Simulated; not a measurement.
All-electron atom: Db3.5+ in [Rn] 5f14 7s(up 0.5, down 0.5) 6d(up 0.25, down 0.25) (fractional occupations, a model configuration).

Method: scalar-relativistic Kohn-Sham, LDA (Slater exchange, Perdew-Wang correlation), spin-polarised, spherical densities, point nucleus; computed with a radial shooting solver on a logarithmic mesh with Libxc functionals.

Energy parts (Ry):
| part | energy |
|---|---|
| total | -78996.5702 |
| kinetic | 100359.1786 |
| electron-nucleus | -206624.5324 |
| Hartree | 28437.7477 |
| exchange-correlation | -1168.9641 |

Orbitals (lengths in bohr, moments of r in powers of bohr; r(max) is where P^2 peaks):
orbital  occ.  eigenvalue (Ry)       <r^4>    r(max)   <1/r>
1s          2        -11928.39   9.199e-08  0.006172   161.8
2s          2        -2356.391  0.00001172   0.03866   38.12
2p          6        -1839.663  0.00001277   0.03477   28.71
3s          2        -621.0616   0.0004144    0.1109   13.76
3p          6        -481.9572   0.0005663    0.1176   11.19
3d         10        -387.2266   0.0004481   0.09689   10.19
4s          2        -172.1624    0.007892    0.2458   6.023
4p          6        -127.1002     0.01208    0.2705   5.035
4d         10        -91.02230     0.01472    0.2729   4.529
4f         14        -55.71192     0.01415    0.2314   4.186
5s          2        -43.33685      0.1214    0.4948   2.822
5p          6        -28.62913      0.2153    0.5603   2.349
5d         10        -15.93728      0.3975    0.6210   1.984
6s          2         -8.84546       2.610     1.018   1.217
6p          6         -5.29710       6.743     1.242  0.9366
5f         14         -4.35236       1.664    0.7222   1.471
7s          1         -2.54384       69.71     2.332  0.5026
6d        0.5         -2.53429       30.16     1.684  0.6381

The highest occupied level is 6d at -34.481 eV. The density falls to 0.001 e/bohr^3 at r = 3.70 bohr.

Timing: the run behind this took 0.54 s (wall time) on one thread (processor not recorded).
